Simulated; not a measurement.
Reactions of `CC[O][Al]([F])[F]`.

Calculated with an electronic-structure code (gas phase, PBE0-D4/def2-TZVP geometries, no zero-point term in ΔE). CCSD(T)/CBS is the MP2 limit (def2-TZVPP, def2-QZVPP) plus CCSD(T) − MP2 in def2-TZVPP, frozen cores. This one scheme is used for every species. Functionals use def2-TZVPP. For Br, Se outer-core shells are correlated without core-valence functions, which leaves a few kJ/mol of doubt a bond. Scalar relativity is left out up to krypton. One conformer a species, not always the lowest. Close contacts that the SMILES don't draw, and that count in the energies: H···Al 1.92 Å in `B[S][Al]([F])[F]`; Al···F 1.99 Å in `[F][Al]([F])[S][AlH2]`.

```
                                                                              reaction  r2SCAN-D4 (kcal/mol)
                       `CC[O][Al]([F])[F]` + `C=CCCC` → `C=CCCCC` + `C[O][Al]([F])[F]`                   4.1
                            `CC[O][Al]([F])[F]` + `CCO` → `CCOCC` + `[OH][Al]([F])[F]`                  -4.0
`CC[O][Al]([F])[F]` + `[NH2][Al]([F])[Br]` → `C[NH][Al]([F])[Br]` + `C[O][Al]([F])[F]`                  13.8
                               `CC[O][Al]([F])[F]` + `BS` → `B[S][Al]([F])[F]` + `CCO`                   4.1
              `CC[O][Al]([F])[F]` + `C[S][AlH2]` → `CCC[S][AlH2]` + `[OH][Al]([F])[F]`                 -11.6
                  `CC[O][Al]([F])[F]` + `[AlH2][SH]` → `[F][Al]([F])[S][AlH2]` + `CCO`                  -3.0
                     `CC[O][Al]([F])[F]` + `O[SiH3]` → `[F][Al]([F])[O][SiH3]` + `CCO`                  -5.6
                          `CC[O][Al]([F])[F]` + `C[SeH]` → `C[Se][Al]([F])[F]` + `CCO`                   3.7
```

Q: Give the CCSD(T)/CBS values in the same order. (An estimate is asked.)

A: The calculation gave: 3.4, -4.4, 13.7, 4.9, -13.5, -2.1, -6.2, 3.6 kcal/mol.

Largest T1 diagnostic: 0.015, for `B[S][Al]([F])[F]`.

Wall-clock times of runs on species here (5 to 18 atoms): PBE0-D4/def2-TZVPP single point (19 runs), 0.55 to 15 s each on 2 to 4 threads, plus one NVIDIA H100 GPU for one of the runs; MP2/def2-QZVPP single point (17 runs), 4.3 to 38 s each on 2 to 4 threads, plus one NVIDIA H100 GPU for 2 of the runs; CCSD(T)/def2-QZVPP single point (2 runs), 12 to 59 s each on 2 threads; PBE0-D4/def2-TZVP vibrational analysis (16 runs), 8 s to 3 min each on 2 to 4 threads. They ran on various AMD EPYC, Arm Neoverse and Intel Xeon processors (where recorded). Some hosts and some GPUs were shared, and the program was a development build.
